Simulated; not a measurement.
Results of a calculation; reference values are marked as such.
All-electron atom: Ne2+ in [He] 2s2 2p2 3p2 (not the ground configuration).

Level of theory: Dirac Kohn-Sham, exchange-only PBE, spin-unpolarised, spherical densities, point nucleus; open shells fill j = l - 1/2 first (a radial shooting solver on a logarithmic mesh with Libxc functionals).

Energy parts (Ry):
| part | energy |
|---|---|
| total | -244.95805 |
| kinetic | 245.59257 |
| electron-nucleus | -555.19821 |
| Hartree | 84.14904 |
| exchange | -19.50145 |

Orbitals (lengths in bohr, moments of r in powers of bohr):
| orbital | occ. | eigenvalue (Ry) | <r^2> | <r^4> | <1/r> |
|---|---|---|---|---|---|
| 1s1/2 | 2 | -67.93974 | 0.03351 | 0.002917 | 9.638 |
| 2s1/2 | 2 | -7.70504 | 0.7071 | 0.8917 | 1.894 |
| 2p1/2 | 2 | -6.10670 | 0.6389 | 0.8536 | 1.808 |
| 2p3/2 | 0 | -6.09409 | 0.6410 | 0.8587 | 1.804 |
| 3s1/2 | 0 | -1.73216 | 6.249 | 60.16 | 0.5947 |
| 3p1/2 | 2 | -1.37031 | 7.364 | 86.76 | 0.5389 |
| 3p3/2 | 0 | -1.36870 | 7.379 | 87.10 | 0.5381 |
| 3d3/2 | 0 | -0.90656 | 9.087 | 147.9 | 0.4406 |
| 3d5/2 | 0 | -0.90642 | 9.091 | 148.0 | 0.4405 |

The highest occupied level is 3p1/2 at -18.644 eV. The configuration is held as typed, so some empty levels lie below it. The density falls to 0.001 e/bohr^3 at r = 4.04 bohr.

Timing: the calculation behind this took 0.06 s of wall time on one thread (processor not recorded).
